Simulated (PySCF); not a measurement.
Geometry (Å), atoms numbered from 1 in this order:
```xyz
23

C    -4.0815   -0.9632   -0.5055
C    -4.2590    0.2177    0.2302
C    -3.1719    1.0230    0.5504
C    -1.9035    0.6341    0.1190
Se   -0.2878    1.5490    0.4018
C     0.5513    0.1303   -0.5185
N     1.9240    0.1577   -0.7353
C     2.5589   -0.3137   -1.8651
C     3.9105   -0.1317   -1.7025
C     4.1088    0.4742   -0.4280
C     2.8708    0.6408    0.1431
C    -0.3264   -0.8129   -0.9545
C    -1.7010   -0.5556   -0.6215
C    -2.8186   -1.3513   -0.9274
H    -4.9473   -1.5839   -0.7470
H    -5.2599    0.5103    0.5555
H    -3.3127    1.9416    1.1243
H     1.9806   -0.6977   -2.7015
H     4.6774   -0.3905   -2.4299
H     5.0587    0.7517    0.0241
H     2.5757    1.0233    1.1180
H    -0.0042   -1.7090   -1.4871
H    -2.6832   -2.2739   -1.4972
```

Geometry: PBE0-D3(BJ)/def2-SVP; GIAO shifts from PySCF 2.14.0 with density-fitted response routines, gas phase, non-relativistic, averaged over equivalent atoms.

At PBE0/pcSseg-1 (307 basis functions):
```csv
atoms,δ (ppm)
C6,158.5
C4,147.8
C13,143.8
C1,130.6
C3,130.2
C14,130.1
C2,129.1
C8/C11,125.3
C9/C10,117.7
C12,117.1
Se5,502.7
N7,202.5
H23,7.86
H17,7.81
H15,7.50
H16,7.37
H22,7.03
H18/H21,6.96
H19/H20,6.50
```

Scale: 13C (184.41 ppm), 1H (31.27 ppm) vs TMS; Me2Se for 77Se (1769.71 ppm); 15N (265.67 ppm) vs NH3 (reference shieldings calculated alike).

Estimate the result of repeating the calculation with mPW1PW91/pcSseg-1.

Results:


```json
{"atoms": "C6", "δ at mPW1PW91/pcSseg-1": "158.9", "change": "+0.4"}
{"atoms": "C4", "δ at mPW1PW91/pcSseg-1": "148.1", "change": "+0.3"}
{"atoms": "C13", "δ at mPW1PW91/pcSseg-1": "144.0", "change": "+0.2"}
{"atoms": "C1", "δ at mPW1PW91/pcSseg-1": "130.7", "change": "+0.1"}
{"atoms": "C3", "δ at mPW1PW91/pcSseg-1": "130.3", "change": "+0.1"}
{"atoms": "C14", "δ at mPW1PW91/pcSseg-1": "130.1", "change": "+0.0"}
{"atoms": "C2", "δ at mPW1PW91/pcSseg-1": "129.1", "change": "+0.0"}
{"atoms": "C8/C11", "δ at mPW1PW91/pcSseg-1": "125.5", "change": "+0.2"}
{"atoms": "C9/C10", "δ at mPW1PW91/pcSseg-1": "117.8", "change": "+0.1"}
{"atoms": "C12", "δ at mPW1PW91/pcSseg-1": "117.2", "change": "+0.1"}
{"atoms": "Se5", "δ at mPW1PW91/pcSseg-1": "503.7", "change": "+1.0"}
{"atoms": "N7", "δ at mPW1PW91/pcSseg-1": "202.0", "change": "-0.5"}
{"atoms": "H23", "δ at mPW1PW91/pcSseg-1": "7.84", "change": "-0.02"}
{"atoms": "H17", "δ at mPW1PW91/pcSseg-1": "7.80", "change": "-0.01"}
{"atoms": "H15", "δ at mPW1PW91/pcSseg-1": "7.48", "change": "-0.02"}
{"atoms": "H16", "δ at mPW1PW91/pcSseg-1": "7.35", "change": "-0.02"}
{"atoms": "H22", "δ at mPW1PW91/pcSseg-1": "7.02", "change": "-0.01"}
{"atoms": "H18/H21", "δ at mPW1PW91/pcSseg-1": "6.95", "change": "-0.01"}
{"atoms": "H19/H20", "δ at mPW1PW91/pcSseg-1": "6.48", "change": "-0.02"}
```

Shifts are taken against calculated references (same method and geometry level): 13C (183.54 ppm) and 1H (31.32 ppm) against TMS; 77Se (1759.66 ppm) vs Me2Se; NH3 for 15N (264.17 ppm).

The largest change is at Se5 (selenium bonded to 2 C, in a 5-membered ring). Cost: 307 basis functions. The order of the carbon signals is the same at both levels.

Relativistic effects, spin–orbit coupling among them, are left out; they matter for Se and for the light atoms bonded to it. Experimental scales use liquid or dissolved standards, which lie at an offset from isolated NH3 (liquid NH3: subtract about 20 ppm). Unscaled 15N shifts of sp2 nitrogen often come out too high even then, by a few to some tens of ppm.

Wall-clock times with 23 atoms in the input: mPW1PW91/pcSseg-1 NMR shielding, 58 s; PBE0/pcSseg-1 NMR shielding, 62 s. They ran on 2 threads of AMD EPYC 7B13. This isn't a like-for-like benchmark. The hosts were shared with other jobs.
